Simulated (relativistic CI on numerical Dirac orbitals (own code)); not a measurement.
Sg LIX: sensitivity of the levels to the model

Base calculation: Dirac-Coulomb-Breit CI, orbitals from a KLI potential per configuration, a model potential for QED, unscaled Slater integrals.

CI space (outside the closed core [Ar] 3d10): 4s²4p⁶4d¹⁰4f², 4s²4p⁶4d⁹4f³, 4s²4p⁵4d¹⁰4f³, 4s²4p⁶4d¹⁰4f5s, 4s²4p⁶4d¹⁰4f5p, 4s²4p⁶4d¹⁰5s², 4s4p⁶4d¹⁰4f³, 4s²4p⁶4d⁹4f²5s, 4s²4p⁶4d¹⁰5s5p, 4s²4p⁶4d¹⁰4f5d, 4s²4p⁶4d⁹4f²5p, 4s²4p⁶4d¹⁰4f5f, 4s²4p⁶4d¹⁰4f5g, 4s²4p⁶4d¹⁰5p5d, 4s²4p⁵4d¹⁰4f²5s, 4s²4p⁶4d¹⁰4f6s, 4s²4p⁶4d¹⁰4f6p, 4s²4p⁶4d¹⁰4f6d, 4s²4p⁶4d¹⁰4f6f, 4s4p⁶4d¹⁰4f5s², 4s²4p⁶4d¹⁰4f7s, 4s4p⁶4d¹⁰4f²5s, 4s²4p⁶4d¹⁰4f7p, 4s²4p⁶4d¹⁰5s5d, 4s²4p⁶4d⁹5s²5d, 4s²4p⁶4d¹⁰5p², 4s²4p⁶4d⁹5s5p², 4p⁶4d¹⁰4f⁴, 4p⁶4d⁹4f⁵, 4p⁵4d¹⁰4f⁵, 4p⁶4d⁹4f⁴5s, 4s²4p⁶4d¹⁰5d², 4s²4p⁶4d⁹5s5d², 4p⁶4d¹⁰4f²5s², 4p⁶4d⁹4f³5s², 4p⁵4d¹⁰4f³5s², 4p⁶4d¹⁰4f5s²5p. Double excitations out of closed p, d and f shells are left out; levels of such configurations are missing from the list, as are those of other unlisted configurations, and high levels can miss mixing partners. These lack a partner that the ground configuration has and come out too high: 4s²4p⁶4d⁹4f²5p, 4s²4p⁵4d¹⁰4f²5s.

The lowest level and the first level of each name with at least 55 % of one term (blank where a level has no safe partner in the second run):

| Level | Base (cm⁻¹) | Shift (cm⁻¹) |
| --- | --- | --- |
| 4s²4p⁶4d¹⁰4f² ³H4 | 0 | 0 |
| 4s²4p⁶4d¹⁰4f² ³F2 | 49042 | +98 |
| 4s²4p⁶4d¹⁰4f² ³P0 | 178471 | +687 |
| 4s²4p⁶4d¹⁰4f² ³H5 | 266156 | -97 |
| 4s²4p⁶4d¹⁰4f² ³F3 | 294470 | -54 |
| 4s²4p⁶4d¹⁰4f² ¹I6 | 352286 | +1 |
| 4s²4p⁶4d¹⁰4f² ³P1 | 393168 | +136 |
| 4s²4p⁶4d¹⁰4f² ³H6 | 562902 | -122 |
| 4s²4p⁶4d¹⁰4f² ³F4 | 569170 | -96 |
| 4s²4p⁶4d¹⁰4f² ¹S0 | 772031 | +951 |
| 4s²4p⁶4d⁹4f³ ⁵G°2 | 2938446 | -327 |

At this charge energies of transitions that change n are usually good to better than 1 %, and those within a shell (Δn = 0) to a few per cent.

(1) One thing was changed in a second run, which moved the levels as shown. Which?
A. Breit term removed
B. non-relativistic limit
C. valence Slater integrals scaled by 0.9
D. QED terms removed
E. only the first 3 configurations

## Answers

(1) E. Only the first 3 configurations. With fewer configurations the levels that remain lose their mixing partners.

LS names give the leading component of a level, which can be under half, so a name can repeat, a term be missing and a line seem to break the LS rules.

Cost: of two timed runs behind this, the shorter took 1.2 s of wall time and the longer 18 s, on one thread of Arm Neoverse N1. The hosts were shared, so the times are rough.
